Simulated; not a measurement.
`N[Si@@H]1S[C@@H]1F` + CH₄ → `C[Si@H]1S[C@H]1F` + NH₃  (formal exchange of groups at the Si–N bond)

Calculated with an electronic-structure code (gas phase, PBE0-D4/def2-TZVP geometries, no zero-point term in ΔE). CCSD(T)/CBS adds triple-zeta CCSD(T) − MP2 to the extrapolated MP2 energy (def2 sets, frozen cores). This one scheme is used for every species. Functionals use def2-TZVPP. B3LYP here is the variant with VWN-RPA as its local correlation; programs differ in this. Each species was taken in one conformer, which may not be the lowest.

```
             level  ΔE (kcal/mol)  difference from CCSD(T)/CBS
            PBE-D4           13.1                         -1.1
         r2SCAN-D4           14.6                          0.4
           PBE0-D4           13.5                         -0.7
           ωB97M-V           14.4                          0.2
            B2PLYP           15.2                          1.0
               PBE           13.2                         -1.0
            r2SCAN           14.7                          0.5
              PBE0           13.6                         -0.6
             B3LYP           15.3                          1.1
     HF/def2-TZVPP           16.8                          2.6
    MP2/def2-TZVPP           14.6                          0.4
   CCSD/def2-TZVPP           14.4                          0.2
CCSD(T)/def2-TZVPP           14.1                         -0.1
     HF/def2-QZVPP           16.9                          2.7
SCS-MP2/def2-QZVPP           15.1                          0.9
      HF/CBS(def2)           16.9                          2.7
       CCSD(T)/CBS           14.2                            0
```

Largest T1 diagnostic among the species: 0.013.

In def2-TZVPP, CCSD(T) changes the Hartree–Fock value by −2.7 kcal/mol (the triples alone add −0.3 kcal/mol) and MP2 changes it by −2.2 kcal/mol.

CCSD(T)/CBS has its own doubt, a few kJ/mol and more with outer-core shells, so smaller differences from it don't rank the levels.

Wall times of runs on species here (4 to 10 atoms): B97M-V/def2-TZVPP single point (2 runs), 1 to 1.2 s each on 2 threads; r2SCAN-D4/def2-TZVPP single point (4 runs), 0.6 to 4.3 s each on 2 to 4 threads; CCSD(T)/def2-QZVPP single point (2 runs), 4.8 to 10 s each on 2 threads; CCSD(T)/def2-TZVPP single point (4 runs), 0.55 s to 2 min each on 2 to 4 threads. They ran on various AMD EPYC, Arm Neoverse and Intel Xeon processors (where recorded). Some hosts were shared with other jobs. The program was a development build.
